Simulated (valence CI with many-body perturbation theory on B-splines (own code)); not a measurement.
E1 line list for Ts¹¹¹⁺

Level of theory: relativistic CI+MBPT: four valence electrons over a frozen Dirac-Fock core [He], a basis of 11 s, 11 p, 10 d, 8 f, 5 g, 2 h functions for each j, with the one-electron correlation potential Σ1 (screened to all orders), the two-electron term Σ2, the three-electron term Σ3, Breit, model QED; selected single and double excitations, second order for the rest, scaled by the run's own slope (own B-spline code, finite nucleus).

The last digits are not significant, and no measured levels were compared; by estimate large intervals hold to a few tenths of a per cent, small ones and those within an open d or f shell to about a per cent. Among the levels kept, up to 1500 cm⁻¹ of a level comes from second order outside the variational space, and about a tenth of that is noise between levels of different J, which matters for small intervals. The start configuration was taken from a lighter ion of the sequence.

Lines 151 to 200 of 388 in falling wavelength, among levels below 48280 eV, chosen from the strongest by gf and those to the six lowest levels. Wavelengths and rates use the calculated energies. Electric multipoles are in the length gauge with retardation, E1 and E2 with the static RPA response of the core. Weak lines are less certain than strong ones. Lines between different terms over intervals too small for the method are left out, as are lines whose strength nearly cancels. The highest levels of a list are the least certain.

Levels are named by their leading jj configuration (3d3/2^4 stands for four electrons in 3d with j = 3/2), which in mixed levels can hold well under half, so a name can repeat and another be missing. Letters in brackets count levels of one name in rising energy.

```csv
λ vac (Å),Upper,Lower,A (s⁻¹),S (a.u.)
2.157,(2s^2 2p1/2 4s) J=1,(2s 2p1/2^2 3d5/2) J=2,4.47e+10,6.65e-07
2.153,(2s^2 2p1/2 3s) J=1,(2s^2 2p3/2^2) J=0,6.67e+08,9.87e-09
2.140,(2s 2p1/2^2 3s) J=1,(2s 2p1/2 2p3/2^2) J=1 [b],1.86e+07,2.69e-10
2.140,(2s 2p1/2^2 3s) J=1,(2s 2p1/2 2p3/2^2) J=1 [a],9.11e+08,1.32e-08
2.138,(2s 2p1/2^2 3s) J=1,(2s 2p1/2 2p3/2^2) J=2 [b],3.09e+07,4.46e-10
2.127,(2s 2p1/2^2 3s) J=1,(2s 2p1/2 2p3/2^2) J=0,2.28e+08,3.25e-09
2.124,(2s 2p1/2^2 3d5/2) J=2,(2s^2 2p1/2 3s) J=1,3.33e+10,7.88e-07
2.106,(2s^2 2p1/2 3s) J=1,(2s^2 2p3/2^2) J=2,8.32e+08,1.15e-08
2.101,(2s 2p1/2^2 3s) J=0,(2s 2p1/2 2p3/2^2) J=1 [b],1.72e+09,7.88e-09
2.100,(2s 2p1/2^2 3s) J=0,(2s 2p1/2 2p3/2^2) J=1 [a],1.63e+09,7.45e-09
2.052,(2s 2p1/2^2 3s) J=1,(2s 2p1/2 2p3/2^2) J=2 [a],1.17e+09,1.49e-08
1.991,(2s 2p1/2^2 4p1/2) J=1,(2s 2p1/2^2 3d5/2) J=2,5.90e+10,6.89e-07
1.988,(2s^2 2p1/2 4p1/2) J=1,(2s^2 2p1/2 3d5/2) J=2,7.89e+07,9.18e-10
1.957,(2s 2p1/2^2 3p1/2) J=1,(2s^2 2p3/2^2) J=0,6.41e+07,7.12e-10
1.918,(2s 2p1/2^2 3p1/2) J=1,(2s^2 2p3/2^2) J=2,1.58e+08,1.65e-09
1.885,(2s^2 2p1/2 4s) J=0,(2s 2p1/2^2 3d3/2) J=1,1.03e+11,3.40e-07
1.884,(2s^2 2p1/2 4s) J=1,(2s 2p1/2^2 3d3/2) J=1,1.41e+10,1.40e-07
1.884,(2s^2 2p1/2 4s) J=1,(2s 2p1/2^2 3d3/2) J=2,9.21e+10,9.12e-07
1.871,(2s 2p1/2^2 4s) J=1,(2s^2 2p1/2 3d5/2) J=2,3.39e+11,3.29e-06
1.845,(2s^2 2p1/2 4p1/2) J=1,(2s 2p1/2^2 3p3/2) J=1,3.94e+11,3.67e-06
1.840,(2s^2 2p1/2 4p1/2) J=1,(2s 2p1/2^2 3p3/2) J=2,1.19e+10,1.10e-07
1.834,(2s^2 2p1/2 4p1/2) J=0,(2s 2p1/2^2 3p3/2) J=1,5.65e+12,1.72e-05
1.761,(2s^2 2p1/2 4p1/2) J=1,(2s^2 2p1/2 3d3/2) J=1,4.96e+13,4.01e-04
1.756,(2s 2p1/2^2 4p1/2) J=0,(2s 2p1/2^2 3d3/2) J=1,2.94e+14,7.86e-04
1.756,(2s 2p1/2^2 4p1/2) J=1,(2s 2p1/2^2 3d3/2) J=1,4.91e+13,3.94e-04
1.756,(2s 2p1/2^2 4p1/2) J=1,(2s 2p1/2^2 3d3/2) J=2,2.44e+14,1.95e-03
1.755,(2s^2 2p1/2 4p1/2) J=1,(2s^2 2p1/2 3d3/2) J=2,2.45e+14,1.96e-03
1.751,(2s^2 2p1/2 4p1/2) J=0,(2s^2 2p1/2 3d3/2) J=1,2.85e+14,7.55e-04
1.744,(2s 2p1/2^2 4s) J=1,(2s 2p1/2^2 3p3/2) J=1,1.23e+14,9.62e-04
1.739,(2s 2p1/2^2 4s) J=1,(2s 2p1/2^2 3p3/2) J=2,6.17e+14,4.81e-03
1.739,(2s^2 2p1/2 4s) J=0,(2s^2 2p1/2 3p3/2) J=1,7.41e+14,1.92e-03
1.738,(2s^2 2p1/2 4s) J=1,(2s^2 2p1/2 3p3/2) J=1,1.23e+14,9.58e-04
1.737,(2s 2p1/2^2 4s) J=0,(2s 2p1/2^2 3p3/2) J=1,7.33e+14,1.90e-03
1.737,(2s^2 2p1/2 4s) J=1,(2s^2 2p1/2 3p3/2) J=2,6.20e+14,4.81e-03
1.669,(2s 2p1/2^2 4s) J=1,(2s^2 2p1/2 3d3/2) J=1,8.92e+11,6.13e-06
1.663,(2s 2p1/2^2 4s) J=1,(2s^2 2p1/2 3d3/2) J=2,1.38e+10,9.41e-08
1.662,(2s 2p1/2^2 4s) J=0,(2s^2 2p1/2 3d3/2) J=1,5.73e+12,1.30e-05
1.629,(2s 2p1/2^2 4p1/2) J=0,(2s^2 2p1/2 3p3/2) J=1,1.18e+12,2.52e-06
1.628,(2s 2p1/2^2 4p1/2) J=1,(2s^2 2p1/2 3p3/2) J=1,1.11e+11,7.09e-07
1.627,(2s 2p1/2^2 4p1/2) J=1,(2s^2 2p1/2 3p3/2) J=2,2.02e+11,1.29e-06
1.411,(2s 2p3/2^3) J=2,(2s 2p1/2^2 3s) J=1,1.54e+07,1.07e-10
1.400,(2s 2p3/2^3) J=1,(2s 2p1/2^2 3s) J=0,8.69e+06,3.53e-11
1.383,(2s 2p3/2^3) J=1,(2s 2p1/2^2 3s) J=1,5.32e+06,2.08e-11
1.361,(2s 2p3/2^3) J=2,(2s^2 2p1/2 3p1/2) J=1,6.19e+06,3.85e-11
1.355,(2s 2p3/2^3) J=1,(2s^2 2p1/2 3p1/2) J=0,1.46e+06,5.39e-12
1.353,(2p1/2 2p3/2^3) J=1,(2s 2p1/2^2 3p1/2) J=0,1.09e+07,4.00e-11
1.351,(2p1/2 2p3/2^3) J=1,(2s 2p1/2^2 3p1/2) J=1,6.43e+05,2.35e-12
1.350,(2p1/2 2p3/2^3) J=2,(2s 2p1/2^2 3p1/2) J=1,6.97e+05,4.23e-12
1.334,(2s 2p3/2^3) J=1,(2s^2 2p1/2 3p1/2) J=1,1.18e+06,4.14e-12
1.331,(2s^2 2p1/2 3d3/2) J=1,(2p1/2^2 2p3/2^2) J=0,3.07e+08,1.07e-09
```

The calculation behind this took 2.1 min (wall time) on one thread of Intel Xeon Platinum 8259CL (Skylake/Cascade Lake). The host was shared with other jobs, which can slow a run.
